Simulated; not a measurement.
Reaction: BSiH4F (SMILES FB[SiH3]) → BSiH3F (SMILES F[B][SiH3], doublet) + H (doublet) (the B-H bond breaks)
Each species at its own B3LYP-D3(BJ)/def2-TZVP minimum.

Property: bond dissociation energy (electronic), in kJ/mol. Radicals and triplets start from unrestricted determinants; spin-orbit coupling is neglected. CBS(X,Y): correlation extrapolated as X^-3, Hartree-Fock from the larger set. A bracket is a step between two methods taken in the basis named. Functionals run without relativity, which enters their misses. Double hybrids freeze cores in their MP2 part. 'core' is core correlation in cc-pwCVTZ (1s frozen past Ne), 'X2C' scalar relativity in cc-pVTZ-DK, both at CCSD(T). Where a partner has so few electrons that a lower coupled-cluster level is exact, that level stands in.

CCSD(T)/CBS(cc-pV(T+d)Z,cc-pV(Q+d)Z) + [CCSDT(Q) - CCSD(T)]/cc-pV(D+d)Z + core + X2C gives 440.0 kJ/mol.

Task: How far off this value is PBE/def2-TZVPD, in which direction, and which of these levels come nearer: B3LYP/def2-TZVPD, PBE0/def2-TZVPD, B2PLYP/def2-TZVPD, CCSD(T)/CBS(cc-pV(T+d)Z,cc-pV(Q+d)Z) + core + X2C?

Result: PBE gives 414.4 kJ/mol, 25.6 kJ/mol below it. Differences of the others: B3LYP/def2-TZVPD -9.2; PBE0/def2-TZVPD -21.6; B2PLYP/def2-TZVPD -10.5; CCSD(T)/CBS(cc-pV(T+d)Z,cc-pV(Q+d)Z) + core + X2C 0.3 kJ/mol. Nearer than PBE: B3LYP/def2-TZVPD, PBE0/def2-TZVPD, B2PLYP/def2-TZVPD, CCSD(T)/CBS(cc-pV(T+d)Z,cc-pV(Q+d)Z) + core + X2C.
